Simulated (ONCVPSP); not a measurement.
# Pseudopotential generation for antimony: ONCV, PBE, scalar-relativistic.

ONCVPSP 4.0.1 was run on this input:

```
# ATOM AND REFERENCE CONFIGURATION
# atsym  z   nc   nv     iexc    psfile
  Sb 51.00    9    2        4      upf
#
#   n    l    f
    1    0    2.00
    2    0    2.00
    2    1    6.00
    3    0    2.00
    3    1    6.00
    3    2   10.00
    4    0    2.00
    4    1    6.00
    4    2   10.00
    5    0    2.00
    5    1    3.00
#
# PSEUDOPOTENTIAL AND OPTIMIZATION
# lmax
    2
#
#   l,   rc,      ep,       ncon, nbas, qcut
    0    1.90    0.00    3    8    4.00
    1    2.20    0.00    4    8    3.70
    2    2.25    0.37    4    7    5.10
#
# LOCAL POTENTIAL
# lloc, lpopt,  rc(5),   dvloc0
    4    5    1.85    0.00
#
# VANDERBILT-KLEINMAN-BYLANDER PROJECTORs
# l, nproj, debl
    0    2    1.90
    1    2    0.80
    2    1    3.90
#
# MODEL CORE CHARGE
# icmod, fcfact, rcfact
    0    0.00    0.00
#
# LOG DERIVATIVE ANALYSIS
# epsh1, epsh2, depsh
   -2.00    5.00    0.02
#
# OUTPUT GRID
# rlmax, drl
    6.00    0.01
#
# TEST CONFIGURATIONS
# ncnf
    4
# nvcnf
#   n    l    f
    2
    5    0    2.00
    5    1    2.00
#
    2
    5    0    2.00
    5    1    1.00
#
    2
    5    0    2.00
    5    1    0.00
#
    2
    5    0    2.00
    5    1    2.50
#
```

Command:

```bash
oncvpsp.x < Sb.dat > Sb.out
```

Resulting log (shortened: citation, most of the input echo, consistency checks and plot data are left out):

```
ONCVPSP  (Optimized Norm-Conservinng Vanderbilt PSeudopotential)
scalar-relativistic version 4.0.1

#   n    l    f        energy (Ha)
    1    0    2.00    -1.1137177E+03
    2    0    2.00    -1.6947481E+02
    2    1    6.00    -1.5214197E+02
    3    0    2.00    -3.3226150E+01
    3    1    6.00    -2.7576610E+01
    3    2   10.00    -1.8957814E+01
    4    0    2.00    -5.4695594E+00
    4    1    6.00    -3.7406078E+00
    4    2   10.00    -1.2313839E+00
    5    0    2.00    -4.7152657E-01
    5    1    3.00    -1.7742736E-01

Reference configufation results
  iterations    25
  all-electron total energy (Ha)   -6.48145081D+03

Begin loop to  construct optimized pseudo wave functions
and semi-local pseudopoentials for all angular momenta

   Wellstate for l =  0  n =  7
     eigenvalue =   1.4285
     asymptotic potential =   1.9285
     half-point radius =  4.6606

Calculating optimized projector #   1

 for l=   0

    Fraction of norm inside rc  0.374003
    Optimizing pswf for qcut=   3.99 a_B^-1,  ecut=   7.97 Ha
    Residual kinetic energy error=  2.29D-04 Ha
 ERROR pspot:  first pseudo wave function has node,          program will stop
 ERROR pspot: try changing psp parameters for this l
```

The run stopped because the optimised pseudo-wave of the first projector has a node, so the radial equation cannot be inverted for a potential.

The run took about 0.33 s on one core of a shared server CPU.
